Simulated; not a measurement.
The numbers below are computed, except where a source is named.
Isoelectronic series with 35 electrons, all held in the configuration [Ar] 3d10 4s2 4p5, which need not be the ground one along the series. Level of theory: scalar-relativistic Kohn-Sham, BLYP, spin-unpolarised, spherical densities, finite nucleus; Fermi nuclear charge, rms radius of each element as measured or else 0.836 A^(1/3) + 0.57 fm (a radial shooting solver on a logarithmic mesh with Libxc functionals). Total energies (hartree) and orbital eigenvalues (hartree):

ion    E (hartree)         4p         4s         3d         3p
Np58+  -26041.7757  -141.5201  -156.1922  -253.6966  -286.1275
Pu59+  -26717.1560  -146.0653  -161.4272  -261.4252  -294.8260
Am60+  -27404.9853  -150.6880  -166.7771  -269.2707  -303.6694
Cm61+  -28105.4327  -155.3888  -172.2440  -277.2335  -312.6586
Bk62+  -28817.5791  -160.1682  -177.8234  -285.3144  -321.7954
Cf63+  -29541.9646  -165.0267  -183.5194  -293.5134  -331.0805
Es64+  -30279.1898  -169.9648  -189.3366  -301.8304  -340.5148
Fm65+  -31029.1041  -174.9829  -195.2750  -310.2660  -350.0995
Md66+  -31792.4683  -180.0814  -201.3405  -318.8199  -359.8354
No67+  -32569.3291  -185.2609  -207.5344  -327.4926  -369.7237
Lr68+  -33359.4741  -190.5220  -213.8564  -336.2845  -379.7659
Rf69+  -34164.1775  -195.8650  -220.3157  -345.1952  -389.9624
Db70+  -34983.3022  -201.2906  -226.9128  -354.2253  -400.3147
Sg71+  -35817.1898  -206.7992  -233.6510  -363.3749  -410.8240
Bh72+  -36666.1993  -212.3914  -240.5340  -372.6442  -421.4913
Hs73+  -37530.9768  -218.0678  -247.5673  -382.0332  -432.3178
Mt74+  -38410.3865  -223.8291  -254.7447  -391.5430  -443.3057
Ds75+  -39306.4024  -229.6758  -262.0806  -401.1730  -454.4552
Rg76+  -40219.9131  -235.6081  -269.5828  -410.9231  -465.7672
Cn77+  -41150.0916  -241.6271  -277.2469  -420.7942  -477.2440
Fl79+  -43064.0514  -253.9271  -293.0920  -440.8993  -500.6960

Run times: 21 timed runs behind this took 0.09 to 0.1 s of wall time each (median 0.1 s), on one thread (processor not recorded).
